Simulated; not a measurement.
Results of a calculation; reference values are marked as such.
Species: Cf XIV. Configuration: [Xe] 4f14 5d(3/2: 4, 5/2: 5) 5f(5/2: 4, 7/2: 0) 6s2 6p(1/2: 2, 3/2: 0) (not the ground configuration).

Level of theory: Dirac Kohn-Sham, relativistic LDA (MacDonald-Vosko exchange, VWN5 correlation), spin-unpolarised, spherical densities, finite nucleus; Fermi nuclear charge, rms radius 5.84 fm (estimated from 0.836 A^(1/3) + 0.57 fm) (a radial shooting solver on a logarithmic mesh with Libxc functionals).

Energy parts (eV):
total: -895877.75
kinetic: 1131597.91
electron-nucleus: -2326645.49
Hartree: 310774.27
exchange-correlation: -11604.45

Orbitals (lengths in bohr, moments of r in powers of bohr; r(max) is where P^2 peaks; r(90%) holds 90 % of the orbital's charge):
\begin{tabular}{lrrrrrr}
orbital & occ. & eigenvalue (eV) & r(max) & <r^4> & r(90%) & small-component weight \\ \hline
1s1/2 & 2 & -134245.9 & 0.007262 & 1.420e-07 & 0.0233 & 1.47e-01 \\
2s1/2 & 2 & -25912.41 & 0.04422 & 0.00001860 & 0.0818 & 3.50e-02 \\
2p1/2 & 2 & -25089.36 & 0.03095 & 0.00001039 & 0.0704 & 3.52e-02 \\
2p3/2 & 4 & -19912.73 & 0.04064 & 0.00002183 & 0.0850 & 2.90e-02 \\
3s1/2 & 2 & -6857.858 & 0.1252 & 0.0006580 & 0.199 & 1.22e-02 \\
3p1/2 & 2 & -6474.399 & 0.1153 & 0.0005493 & 0.190 & 1.21e-02 \\
3p3/2 & 4 & -5259.930 & 0.1344 & 0.0009414 & 0.218 & 1.03e-02 \\
3d3/2 & 4 & -4653.807 & 0.1027 & 0.0005839 & 0.194 & 1.02e-02 \\
3d5/2 & 6 & -4415.127 & 0.1076 & 0.0006786 & 0.201 & 9.76e-03 \\
4s1/2 & 2 & -1986.096 & 0.2773 & 0.01289 & 0.415 & 4.53e-03 \\
4p1/2 & 2 & -1808.165 & 0.2724 & 0.01285 & 0.416 & 4.44e-03 \\
4p3/2 & 4 & -1480.364 & 0.3087 & 0.02078 & 0.468 & 3.72e-03 \\
4d3/2 & 4 & -1197.670 & 0.2951 & 0.02086 & 0.471 & 3.52e-03 \\
4d5/2 & 6 & -1138.368 & 0.3053 & 0.02371 & 0.486 & 3.35e-03 \\
4f5/2 & 6 & -764.2131 & 0.2551 & 0.02239 & 0.480 & 3.02e-03 \\
4f7/2 & 8 & -747.8369 & 0.2594 & 0.02378 & 0.488 & 2.95e-03 \\
5s1/2 & 2 & -632.7354 & 0.5642 & 0.2053 & 0.826 & 1.59e-03 \\
5p1/2 & 2 & -559.1823 & 0.5756 & 0.2351 & 0.856 & 1.49e-03 \\
5p3/2 & 4 & -472.6404 & 0.6465 & 0.3720 & 0.959 & 1.24e-03 \\
5d3/2 & 4 & -362.7692 & 0.6820 & 0.5275 & 1.05 & 1.05e-03 \\
5d5/2 & 5 & -349.1042 & 0.7035 & 0.5949 & 1.08 & 9.99e-04 \\
5f5/2 & 4 & -222.1398 & 0.7953 & 1.298 & 1.33 & 6.94e-04 \\
5f7/2 & 0 & -219.4681 & 0.8067 & 1.364 & 1.34 & 6.78e-04 \\
6s1/2 & 2 & -258.6164 & 1.111 & 2.840 & 1.59 & 5.34e-04 \\
6p1/2 & 2 & -231.2322 & 1.168 & 3.549 & 1.68 & 4.86e-04 \\
6p3/2 & 0 & -207.6135 & 1.297 & 5.193 & 1.85 & 4.19e-04 \\
\end{tabular}

The highest occupied level is 5f5/2 at -222.14 eV. The density falls to 0.001 e/bohr^3 at r = 2.36 bohr.

Time and hardware: the run behind this needed 0.41 s of wall time on one thread (processor not recorded).
